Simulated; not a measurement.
`OC[SiH](O)F` + `C=O` → `O=C[SiH](O)CO` + H–F  (formal exchange of groups at the Si–F bond)

Computed with an electronic-structure code on PBE0-D4/def2-TZVP structures; ΔE is electronic, products minus reactants. CCSD(T)/CBS is the MP2 limit (def2-TZVPP, def2-QZVPP) plus CCSD(T) − MP2 in def2-TZVPP, frozen cores. This one scheme is used for every species. Each species was taken in one conformer, which may not be the lowest.

```tsv
species	CCSD(T)/CBS(def2) energy (Eh)
`OC[SiH](O)F`	-580.39413
`C=O`	-114.39408
`O=C[SiH](O)CO`	-594.32995
H–F	-100.39570
```

Q: Work out ΔE.

A: ΔE = (-594.32995) + (-100.39570) − (-580.39413) − (-114.39408) = 0.06256 Eh = +1.70 eV.

Largest T1 diagnostic among the species: 0.015.

From PBE to PBE0 (25 % exact exchange), in def2-TZVPP and without D4, ΔE moves by +0.06 eV. The D4 term adds −0.07 eV with B3LYP and −0.04 eV with PBE0; it sums over pairs of atoms, weighted by their polarisabilities, and B3LYP, whose exchange is more repulsive, gets the larger term. In def2-TZVPP, CCSD(T) changes the Hartree–Fock value by −0.29 eV (the triples alone add −0.05 eV) and MP2 changes it by −0.28 eV.

B3LYP here is the variant with VWN-RPA as its local correlation; programs differ in this.

Wall-clock times of runs on species here (2 to 12 atoms): PBE0-D4/def2-TZVPP single point (4 runs), 0.15 to 9.5 s each; CCSD(T)/def2-TZVPP single point (4 runs), 0.25 s to 6.7 min each. They ran on 2 to 4 threads of Arm Neoverse V1 or Intel Xeon at 2.5 GHz (where recorded). Some hosts were shared, so the times are rough. The program was a development build.
